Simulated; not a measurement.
Calculated with an electronic-structure code (gas phase, PBE0-D4/def2-TZVP geometries, no zero-point term in ΔE). CCSD(T)/CBS is the MP2 limit (def2-TZVPP, def2-QZVPP) plus CCSD(T) − MP2 in def2-TZVPP, frozen cores. Functionals use def2-TZVPP. B3LYP here is the variant with VWN-RPA as its local correlation; programs differ in this. Each species was taken in one conformer, which may not be the lowest.

`[SH][Al]([SH])[Cl]` + `CCCF` → `[F][Al]([SH])[Cl]` + `CCCS`  (formal exchange of groups at the Al–S bond)

`[SH][Al]([SH])[Cl]`:

Cartesian coordinates in Å:
```
S 1.715 -1.310 -0.188
Al -0.001 0.000 -0.001
S 0.170 1.816 1.168
Cl -1.806 -0.485 -0.939
H 1.032 -2.169 -0.965
H -1.110 2.148 0.925
```

`CCCF`:

Cartesian coordinates in Å:
```
C 1.183 0.019 -0.509
C -0.150 0.600 -0.069
C -1.090 -0.434 0.493
F -0.550 -1.010 1.634
H 1.690 -0.465 0.327
H 1.843 0.796 -0.900
H 1.045 -0.729 -1.295
H 0.004 1.379 0.684
H -0.656 1.079 -0.915
H -1.269 -1.242 -0.225
H -2.050 0.009 0.775
```

`[F][Al]([SH])[Cl]`:

```xyz
5

F    -1.895    0.955    0.501
Al   -0.460    0.373   -0.032
S     0.439   -1.269    1.036
Cl    0.425    1.234   -1.702
H     1.491   -1.293    0.197
```

`CCCS`:

```xyz
12

C     0.456    1.251    0.233
C    -0.333    0.063    0.751
C    -0.645   -0.979   -0.310
S     0.794   -1.853   -0.984
H    -0.062    1.737   -0.599
H     1.445    0.947   -0.115
H     0.600    1.998    1.016
H    -1.287    0.410    1.166
H     0.210   -0.416    1.571
H    -1.262   -1.776    0.112
H    -1.211   -0.543   -1.136
H     1.296   -0.839   -1.704
```

```tsv
level	ΔE (kcal/mol)	difference from CCSD(T)/CBS
PBE-D4	-20.0	3.4
B3LYP-D4	-21.5	1.9
ωB97X-V	-20.9	2.5
r2SCAN	-20.8	2.6
PBE0	-19.8	3.6
HF/def2-TZVPP	-19.8	3.6
MP2/def2-TZVPP	-24.5	-1.1
SCS-MP2/def2-TZVPP	-23.7	-0.3
CCSD/def2-TZVPP	-22.5	0.9
MP2/CBS(def2)	-25.4	-2.0
CCSD(T)/CBS	-23.4	0
```

Largest T1 diagnostic among the species: 0.011.

In def2-TZVPP, CCSD(T) changes the Hartree–Fock value by −2.7 kcal/mol (the triples alone add −0.1 kcal/mol) and MP2 changes it by −4.7 kcal/mol.

CCSD(T)/CBS has its own doubt, a few kJ/mol and more with outer-core shells, so smaller differences from it don't rank the levels.

Wall-clock times of runs on species here (5 to 12 atoms): PBE-D4/def2-TZVPP single point (4 runs), 1.7 to 3.1 s each; PBE0-D4/def2-TZVPP single point (4 runs), 1.7 to 4.2 s each; wB97X-V/def2-TZVPP single point (4 runs), 3.9 to 11 s each; MP2/def2-QZVPP single point (4 runs), 11 to 25 s each; CCSD(T)/def2-TZVPP single point (4 runs), 32 to 72 s each; PBE0-D4/def2-TZVP vibrational analysis (3 runs), 66 s to 1.8 min each. They ran on 2 to 4 threads of Intel Xeon Platinum 8175M or Intel Xeon Platinum 8488C (where recorded). Some hosts were shared with other jobs. The program was a development build.
